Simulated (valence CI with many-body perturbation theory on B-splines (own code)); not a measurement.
## E1 line list for Fl100+

Method: configuration interaction combined with many-body perturbation theory (CI+MBPT): four valence electrons over a frozen Dirac-Fock core [Ne], radial functions for each j: 11 s, 11 p, 9 d, 7 f, 5 g, 2 h, 1 i, with the one-electron correlation potential Σ1, the two-electron term Σ2, the three-electron term Σ3, Breit, model QED; selected CI, second order for the rest (own B-spline code, finite nucleus).

No measured spectrum was set against this ion. As an estimate, large intervals hold to a few tenths of a per cent, small ones and those within an open d or f shell to about a per cent. The start configuration was taken from a lighter ion of the sequence.

Lines 1 to 50 of 262 in falling wavelength, among levels below 607.14 Ry, chosen from the strongest by gf and those to the six lowest levels. Wavelengths and rates use the calculated energies. Electric multipoles are in the length gauge, E1 and E2 with the static RPA response of the core. Weak lines are less certain than strong ones. Lines between different terms over intervals too small for the method are left out, as are lines whose strength nearly cancels. The highest levels of a list are the least certain.

Levels are named by their leading jj configuration (3d3/2^4 stands for four electrons in 3d with j = 3/2), which in mixed levels can hold well under half, so a name can repeat and another be missing. Letters in brackets count levels of one name in rising energy.

```tsv
λ vac (Å)	Upper	Lower	A (s⁻¹)	S (a.u.)
45.30	(3s 3p1/2 3p3/2 3d3/2) J=4	(3s^2 3p3/2 3d3/2) J=3	2.43e+10	1.00e-02
41.23	(3s 3p1/2 3p3/2 3d5/2) J=4 [b]	(3s^2 3p3/2 3d5/2) J=3	1.63e+10	5.06e-03
40.05	(3s 3p1/2 3p3/2 3d5/2) J=5	(3s^2 3p3/2 3d5/2) J=4	4.72e+10	1.65e-02
39.51	(3s 3p1/2 3p3/2^2) J=3	(3s^2 3p3/2^2) J=2	4.18e+10	8.91e-03
38.89	(3s 3p1/2 3p3/2 3d5/2) J=4 [c]	(3s^2 3p3/2 3d5/2) J=3	3.50e+10	9.15e-03
38.69	(3s 3p1/2^2 3p3/2) J=2	(3s^2 3p1/2 3p3/2) J=2	3.28e+10	4.69e-03
38.49	(3s 3p1/2 3p3/2 3d5/2) J=3 [b]	(3s^2 3p3/2 3d5/2) J=2	5.01e+10	9.88e-03
37.82	(3s 3p1/2 3p3/2 3d3/2) J=3 [c]	(3s^2 3p3/2 3d3/2) J=3	5.31e+10	9.92e-03
37.66	(3s 3p1/2^2 3d5/2) J=3	(3s^2 3p1/2 3d5/2) J=3	4.40e+10	8.12e-03
37.21	(3s 3p1/2^2 3p3/2) J=2	(3s^2 3p1/2 3p3/2) J=1	4.52e+10	5.74e-03
37.20	(3p1/2^2 3p3/2 3d3/2) J=1	(3s 3p1/2 3p3/2 3d3/2) J=1 [c]	6.25e+10	4.77e-03
37.06	(3s 3p1/2^2 3d5/2) J=3	(3s^2 3p1/2 3d5/2) J=2	6.65e+10	1.17e-02
36.65	(3s 3p1/2 3p3/2 3d5/2) J=2 [b]	(3s^2 3p3/2 3d5/2) J=2	4.48e+10	5.45e-03
36.54	(3p1/2^2 3p3/2^2) J=2	(3s 3p1/2 3p3/2^2) J=1 [a]	3.82e+10	4.60e-03
36.14	(3p1/2^2 3p3/2 3d3/2) J=2	(3s 3p1/2 3p3/2 3d3/2) J=3 [b]	4.56e+10	5.31e-03
36.11	(3s 3p1/2^2 3d3/2) J=1	(3s^2 3p1/2 3d3/2) J=2	8.71e+10	6.08e-03
35.92	(3p1/2^2 3p3/2^2) J=2	(3s 3p1/2 3p3/2^2) J=2 [b]	4.49e+10	5.14e-03
35.89	(3s 3p1/2 3p3/2 3d5/2) J=2 [c]	(3s^2 3p3/2 3d5/2) J=3	4.63e+10	5.28e-03
35.83	(3p1/2^2 3p3/2 3d3/2) J=3	(3s 3p1/2 3p3/2 3d3/2) J=2 [c]	2.72e+10	4.32e-03
35.63	(3s 3p1/2 3p3/2 3d5/2) J=3 [d]	(3s^2 3p3/2 3d5/2) J=3	5.26e+10	8.23e-03
35.50	(3s 3p1/2 3p3/2^2) J=2 [b]	(3s^2 3p3/2^2) J=2	6.73e+10	7.43e-03
35.35	(3s 3p1/2 3p3/2 3d5/2) J=4 [b]	(3s^2 3p3/2 3d5/2) J=4	2.74e+10	5.37e-03
35.06	(3s 3p1/2^2 3d3/2) J=1	(3s 3p1/2^2 3p3/2) J=1	3.88e+10	2.48e-03
34.73	(3s 3p1/2^2 3d5/2) J=2	(3s^2 3p1/2 3d5/2) J=3	1.01e+11	1.04e-02
34.65	(3s 3p1/2^2 3d3/2) J=2	(3s^2 3p1/2 3d3/2) J=2	7.68e+10	7.89e-03
34.64	(3s 3p1/2^2 3p3/2) J=1	(3s^2 3p1/2 3p3/2) J=2	9.86e+10	6.07e-03
34.64	(3p1/2^2 3p3/2 3d3/2) J=3	(3s 3p1/2 3p3/2 3d3/2) J=3 [c]	6.53e+10	9.37e-03
34.36	(3p1/2^2 3p3/2 3d3/2) J=2	(3s 3p1/2 3p3/2 3d3/2) J=2 [b]	7.21e+10	7.21e-03
33.80	(3s 3p1/2 3p3/2 3d5/2) J=3 [c]	(3s^2 3p3/2 3d5/2) J=4	7.58e+10	1.01e-02
33.78	(3s 3p1/2 3p3/2 3d3/2) J=2 [b]	(3s 3p1/2 3p3/2^2) J=2 [b]	6.43e+10	6.12e-03
33.68	(3s 3p1/2^2 3d3/2) J=2	(3s 3p1/2^2 3p3/2) J=1	2.70e+10	2.54e-03
33.67	(3s^2 3p1/2 3d3/2) J=2	(3s^2 3p1/2 3p3/2) J=2	3.25e+10	3.06e-03
33.62	(3s 3p1/2 3p3/2 3d5/2) J=4 [c]	(3s^2 3p3/2 3d5/2) J=4	4.08e+10	6.88e-03
33.47	(3p1/2^2 3d3/2^2) J=2	(3p1/2^2 3p3/2 3d3/2) J=1	4.71e+10	4.36e-03
33.45	(3s 3p1/2^2 3p3/2) J=1	(3s^2 3p1/2 3p3/2) J=1	4.15e+10	2.30e-03
33.40	(3s 3p1/2 3d3/2^2) J=2 [a]	(3s 3p1/2 3p3/2 3d3/2) J=3 [a]	5.06e+10	4.65e-03
32.91	(3s 3p1/2 3p3/2 3d3/2) J=2 [d]	(3s^2 3p3/2 3d3/2) J=3	6.51e+10	5.72e-03
32.89	(3p1/2^2 3d3/2^2) J=2	(3p1/2^2 3p3/2 3d3/2) J=2	1.09e+11	9.60e-03
32.66	(3p1/2^2 3d3/2^2) J=2	(3s 3p1/2 3d3/2^2) J=3	1.71e+11	1.47e-02
32.57	(3p1/2^2 3p3/2^2) J=2	(3s 3p1/2 3p3/2^2) J=3	1.66e+11	1.41e-02
32.55	(3s 3p1/2 3d3/2^2) J=3	(3s 3p1/2 3p3/2 3d3/2) J=4	1.23e+11	1.46e-02
32.55	(3s^2 3p1/2 3d3/2) J=2	(3s^2 3p1/2 3p3/2) J=1	1.10e+08	9.39e-06
32.40	(3p1/2^2 3p3/2 3d3/2) J=2	(3p1/2^2 3p3/2^2) J=2	4.71e+10	3.95e-03
31.86	(3p1/2^2 3p3/2 3d3/2) J=1	(3p1/2^2 3p3/2^2) J=2	1.73e+11	8.28e-03
31.70	(3s 3p1/2^2 3d3/2) J=1	(3s 3p1/2^2 3p3/2) J=2	1.81e+10	8.54e-04
30.57	(3s 3p1/2^2 3d3/2) J=2	(3s 3p1/2^2 3p3/2) J=2	2.07e+10	1.46e-03
30.08	(3p1/2^2 3p3/2 3d3/2) J=3	(3s 3p1/2 3p3/2 3d3/2) J=4	5.98e+10	5.63e-03
29.97	(3p1/2^2 3p3/2 3d3/2) J=2	(3s 3p1/2 3p3/2 3d3/2) J=3 [a]	6.75e+10	4.49e-03
26.68	(3s^2 3p1/2 3d3/2) J=1	(3s^2 3p1/2 3p3/2) J=2	2.29e+10	6.43e-04
25.97	(3s^2 3p1/2 3d3/2) J=1	(3s^2 3p1/2 3p3/2) J=1	4.66e+09	1.21e-04
```

The calculation behind this took 3.3 min on one thread of Arm Neoverse V2. The host was shared with other jobs.
